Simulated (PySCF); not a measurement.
This PySCF input asks for the NMR shieldings of SMILES [Si@@]1(CF)(C[SiH3])CCN1, C₄H₁₂FNSi₂; the geometry comes from GFN2-xTB.

```python
import basis_set_exchange as bse
import numpy as np
from pyscf import gto, dft
from pyscf.prop import nmr

atoms = """
F     1.254091    2.543898    0.248509
C     0.060620    2.003159    0.689519
Si   -0.255025    0.305234   -0.155084
C     1.411331   -0.393681   -0.736261
Si    2.614645   -0.775437    0.686889
C    -1.778896    0.084988   -1.296731
C    -2.341006   -0.888017   -0.255670
N    -1.348976   -0.643287    0.781495
H    -0.707484    2.750682    0.482117
H     0.156937    1.896799    1.771855
H     1.888062    0.329191   -1.396661
H     1.251250   -1.296673   -1.324931
H     2.943905    0.445442    1.417232
H     3.837055   -1.364528    0.129299
H     1.995284   -1.742272    1.600783
H    -2.410747    0.954715   -1.440763
H    -1.604885   -0.374253   -2.263373
H    -3.349344   -0.642730    0.088800
H    -2.335890   -1.924705   -0.605883
H    -1.286075   -1.257846    1.575824
"""
names = dict.fromkeys(["F", "C", "Si", "N", "H"], "pcSseg-1")
basis = {el: gto.basis.parse(bse.get_basis(n, elements=[el], fmt="nwchem")) for el, n in names.items()}
mol = gto.M(atom=atoms, basis=basis, charge=0, verbose=0)
mf = dft.RKS(mol, xc="PBE0")
mf.grids.level = 2
mf.grids.alignment = dft.numint.BLKSIZE   # the property module wants whole blocks of grid points
mf.conv_tol = 1e-9
mf.kernel()

calc = nmr.RKS(mf)   # GIAO
C = mf.mo_coeff
Co = C[:, mf.mo_occ > 0]
resp = mf.gen_response(singlet=True, hermi=2)
def vind(x):   # induced exchange potential for any number of trial vectors
    d = np.einsum("pi,xij,qj->xpq", C, 2 * x.reshape(-1, C.shape[1], Co.shape[1]), Co, optimize=True)
    return np.einsum("xpq,pi,qj->xij", resp(d - d.transpose(0, 2, 1)), C, Co, optimize=True).ravel()
mo1, _ = nmr.rhf.solve_mo1(calc, with_cphf=vind)
sigma = calc.kernel(mo1)
for i, s in enumerate(sigma):   # ppm
    w = np.linalg.eigvalsh((s + s.T) / 2)
    print("%2d %-2s iso %8.1f  s11 %8.1f  s22 %8.1f  s33 %8.1f" % (i, mol.atom_pure_symbol(i), w.mean(), *w))
```

Question: Give the expected output.

Answer: 
```
 0 F  iso    471.8  s11    419.5  s22    487.9  s33    508.0
 1 C  iso    105.3  s11     61.1  s22     80.6  s33    174.1
 2 Si iso    326.1  s11    296.7  s22    325.9  s33    355.7
 3 C  iso    190.5  s11    183.6  s22    190.5  s33    197.4
 4 Si iso    428.5  s11    401.8  s22    416.2  s33    467.6
 5 C  iso    167.3  s11    143.5  s22    172.5  s33    185.9
 6 C  iso    140.8  s11    125.2  s22    129.5  s33    167.8
 7 N  iso    225.1  s11    175.5  s22    231.6  s33    268.3
 8 H  iso     26.7  s11     22.6  s22     26.8  s33     30.8
 9 H  iso     27.0  s11     23.5  s22     27.0  s33     30.5
10 H  iso     31.4  s11     27.6  s22     28.5  s33     38.3
11 H  iso     31.7  s11     26.4  s22     29.8  s33     38.8
12 H  iso     27.7  s11     23.5  s22     27.3  s33     32.4
13 H  iso     27.6  s11     24.0  s22     25.2  s33     33.8
14 H  iso     27.8  s11     24.2  s22     26.8  s33     32.5
15 H  iso     30.0  s11     26.8  s22     27.3  s33     35.8
16 H  iso     30.3  s11     27.2  s22     27.8  s33     35.7
17 H  iso     28.0  s11     23.6  s22     25.6  s33     34.9
18 H  iso     28.0  s11     24.2  s22     25.8  s33     34.0
19 H  iso     31.3  s11     22.8  s22     28.3  s33     42.7
```

These numbers come from an equivalent density-fitted implementation of the same equations, which agrees with the script to about 0.01 ppm for H and up to a few tenths of a ppm for heavy atoms, so last digits may differ.

Question: Turn these shieldings into chemical shifts. Scale: CFCl3 for $^{19}$F (σ = 170.95 ppm); $^{13}$C (σ = 186.93 ppm) and $^{29}$Si (σ = 349.16 ppm) and $^{1}$H (σ = 31.72 ppm) against TMS; NH3 for $^{15}$N (σ = 267.73 ppm) (reference shieldings calculated alike).

Answer: Averaging equivalent atoms: F 0: -300.9; C 1: 81.7; C 6: 46.1; C 5: 19.6; C 3: -3.6; Si 2: 23.1; Si 4: -79.4; N 7: 42.6; H 8: 4.98; H 9: 4.71; H 12/13/14: 3.99; H 18: 3.72; H 17: 3.69; H 15: 1.74; H 16: 1.46; H 19: 0.44; H 10: 0.28; H 11: 0.05 ppm. Unscaled 19F shifts against computed CFCl3 carry errors that often reach 10 to 50 ppm. Experimental scales use liquid or dissolved standards, which lie at an offset from isolated NH3 (liquid NH3: subtract about 20 ppm).

Size and cost of the density-fitted run: 210 basis functions, 66 s wall time on 1 thread of an Arm Neoverse N1, shared host; peak memory 1 GiB.
